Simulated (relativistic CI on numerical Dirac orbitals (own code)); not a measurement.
Line list: Electric-dipole lines, Md XCI

These numbers are calculated, not measured: Dirac-Coulomb-Breit CI, separate exchange-only KLI orbitals for each configuration, model QED (radiative potential, 1s self-energy scaled to tabulated hydrogen-like ionisation energies), unscaled Slater integrals (own radial code, finite nucleus).

Configuration list (outside the closed core [Ne]): 3s, 3p, 3d, 4s, 4p, 4d, 4f, 5s, 5p, 5d, 5f, 5g, 6s, 6p, 6d, 7s, 7p. Levels of other configurations are missing.

```
λ vac (nm)           Lower           Upper   A (s⁻¹)  E lower (10³ cm⁻¹)  E upper (10³ cm⁻¹)
   0.14067   3p ²P°3/2 [3]   5d ²D5/2 [17]  2.47e+14               16232               87322
   0.14476    3d ²D3/2 [4]  5f ²F°5/2 [18]  3.39e+14               18444               87522
   0.15032    3d ²D5/2 [5]  5f ²F°7/2 [19]  3.31e+14               21278               87801
   0.15887   3p ²P°1/2 [2]    4d ²D3/2 [9]  3.06e+14                2162               65108
   0.17088    3s ²S1/2 [1]   4p ²P°1/2 [7]  3.11e+14                   0               58522
   0.19960   3p ²P°3/2 [3]   4d ²D5/2 [10]  4.71e+14               16232               66332
   0.20460   3p ²P°3/2 [3]    4d ²D3/2 [9]  8.71e+13               16232               65108
   0.20710    3d ²D3/2 [4]  4f ²F°5/2 [11]  9.54e+14               18444               66731
   0.21742    3d ²D5/2 [5]  4f ²F°7/2 [12]  9.63e+14               21278               67273
   0.22001    3d ²D5/2 [5]  4f ²F°5/2 [11]  6.31e+13               21278               66731
   0.24147   3p ²P°3/2 [3]    4s ²S1/2 [6]  2.77e+14               16232               57645
   0.29020   4p ²P°3/2 [8]   6d ²D5/2 [26]  5.85e+13               64272               98731
   0.35499   4p ²P°1/2 [7]   5d ²D3/2 [16]  4.50e+13               58522               86692
   0.38818    4s ²S1/2 [6]  5p ²P°1/2 [14]  6.68e+13               57645               83407
   0.43383   4p ²P°3/2 [8]   5d ²D5/2 [17]  9.24e+13               64272               87322
   0.44614    4d ²D3/2 [9]  5f ²F°5/2 [18]  1.67e+14               65108               87522
   0.46579   4d ²D5/2 [10]  5f ²F°7/2 [19]  1.77e+14               66332               87801
   0.47401  4f ²F°5/2 [11]   5g ²G7/2 [20]  2.89e+14               66731               87828
   0.48265  4f ²F°7/2 [12]   5g ²G9/2 [21]  2.92e+14               67273               87991
   0.50121   4d ²D5/2 [10]  5p ²P°3/2 [15]  2.13e+13               66332               86284
   0.53473   4p ²P°3/2 [8]   5s ²S1/2 [13]  8.89e+13               64272               82973
   0.54649    4d ²D3/2 [9]  5p ²P°1/2 [14]  4.72e+13               65108               83407
   0.61418   3p ²P°1/2 [2]    3d ²D3/2 [4]  3.11e+13                2162               18444
   0.61607    3s ²S1/2 [1]   3p ²P°3/2 [3]  4.24e+13                   0               16232
   0.80341  5p ²P°3/2 [15]   6d ²D5/2 [26]  2.64e+13               86284               98731
   0.92474   5d ²D5/2 [17]  6p ²P°3/2 [24]  1.04e+13               87322               98136
    1.0030  5p ²P°3/2 [15]   6s ²S1/2 [22]  3.46e+13               86284               96255
    1.0197   5d ²D3/2 [16]  6p ²P°1/2 [23]  2.18e+13               86692               96499
    1.5091    4s ²S1/2 [6]   4p ²P°3/2 [8]  1.00e+13               57645               64272
    1.5184   4p ²P°1/2 [7]    4d ²D3/2 [9]  8.81e+12               58522               65108
    1.5385   6d ²D5/2 [26]  7p ²P°3/2 [29]  5.34e+12               98731              105231
    1.6875  6p ²P°3/2 [24]   7s ²S1/2 [27]  1.56e+13               98136              104062
    1.7102   6d ²D3/2 [25]  7p ²P°1/2 [28]  1.06e+13               98366              104213
    1.9819   3p ²P°3/2 [3]    3d ²D5/2 [5]  1.20e+12               16232               21278
    3.0201   5s ²S1/2 [13]  5p ²P°3/2 [15]  3.21e+12               82973               86284
    3.0439  5p ²P°1/2 [14]   5d ²D3/2 [16]  3.00e+12               83407               86692
    4.8535   4p ²P°3/2 [8]   4d ²D5/2 [10]  3.49e+11               64272               66332
    5.3143   6s ²S1/2 [22]  6p ²P°3/2 [24]  1.26e+12               96255               98136
    5.3568  6p ²P°1/2 [23]   6d ²D3/2 [25]  1.21e+12               96499               98366
    6.1615    4d ²D3/2 [9]  4f ²F°5/2 [11]  1.03e+11               65108               66731
    8.5572   7s ²S1/2 [27]  7p ²P°3/2 [29]  5.70e+11              104062              105231
    9.6309  5p ²P°3/2 [15]   5d ²D5/2 [17]  1.23e+11               86284               87322
    12.043   5d ²D3/2 [16]  5f ²F°5/2 [18]  4.93e+10               86692               87522
    16.814  6p ²P°3/2 [24]   6d ²D5/2 [26]  5.10e+10               98136               98731
    20.885   5d ²D5/2 [17]  5f ²F°7/2 [19]  1.02e+10               87322               87801
```

Terms are leading LS components. Brackets give the number of a level in order of energy, since labels repeat. The list gives strong lines, with weight on those to low levels, without lines whose two gauges differ by over a factor of 2.5. Levels whose partners in the same complex of configurations lie outside the list can be far off, and so can their lines. Rates are taken at the computed energies, electric ones in the length gauge.

At this charge energies of transitions that change n are usually good to better than 1 %, and those within a shell (Δn = 0) to a few per cent.

Problem. From the table, what is the radiative lifetime of 5d ²D5/2?

Solution. The listed rates from this level add up to about 3.39e+14 s⁻¹, 98 % of its decay; with all channels τ = 2.88e-15 s.

The run behind this took 1.2 s (wall time) on one thread (processor not recorded).
